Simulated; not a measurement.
Basis sets compared for ZrCp2(CN)2 (C₁₂H₁₀N₂Zr). Charge 0, multiplicity 1. Geometry PBE-D4/def2-SVP. The program on 2 threads of AMD EPYC 7R13 on a shared host and a share (18 GiB) of an NVIDIA H100 80GB HBM3; times are rough, and most runs start from earlier orbitals.

```xyz
25

Zr   -0.2211    0.2670   -0.2134
C    -0.1048   -0.7954    2.0491
C    -1.4749   -0.8381    1.6607
C    -1.9590    0.5059    1.6015
C    -0.8890    1.3769    1.9525
C     0.2645    0.5746    2.2147
H     0.5481   -1.6628    2.2052
H    -2.0597   -1.7385    1.4346
H    -2.9737    0.8086    1.3177
H    -0.9345    2.4707    1.9979
H     1.2530    0.9505    2.5077
C     2.0075   -0.8161   -0.4310
C     2.0172    0.2437   -1.3826
C     1.0419   -0.0532   -2.3817
C     0.4504   -1.3118   -2.0675
C     1.0327   -1.7790   -0.8524
H     2.6538   -0.8934    0.4521
H     2.6431    1.1427   -1.3463
H     0.7801    0.5870   -3.2334
H    -0.3299   -1.8173   -2.6471
H     0.7988   -2.7267   -0.3515
C    -2.1257   -0.1596   -1.3184
N    -3.1352   -0.3510   -1.8990
C     0.2450    2.4371   -0.5357
N     0.4712    3.5783   -0.7336
```

In the def2 sets Zr takes a core potential; there is no spin–orbit coupling. Single mean-field runs in def2-TZVP are fitted with def2-universal-jkfit.

Binding counts from free atoms (Zr triplet, C triplet, H doublet, N quartet) in the same basis, without a counterpoise term.

```
           level  functions  energy (Eh)  HOMO (eV)  LUMO (eV)  binding per atom (eV)  wall time
 PBE-D4/def2-SVP        277    -618.8299      -6.77      -3.67                      –        6 s
PBE0-D4/def2-SVP        277    -618.8440      -7.85      -2.91                   5.32      7.5 s
```

Task: Estimate the rows for PBE-D4/def2-TZVP (with forces), PBE0-D4/def2-TZVP (with forces).

Result: 
```json
{"level": "PBE-D4/def2-TZVP (with forces)", "functions": "534", "energy (Eh)": "-619.4602", "HOMO (eV)": "-6.80", "LUMO (eV)": "-3.76", "binding per atom (eV)": "–", "wall time": "7.5 s"}
{"level": "PBE0-D4/def2-TZVP (with forces)", "functions": "534", "energy (Eh)": "-619.4703", "HOMO (eV)": "-7.83", "LUMO (eV)": "-2.95", "binding per atom (eV)": "5.25", "wall time": "7.5 s"}
```
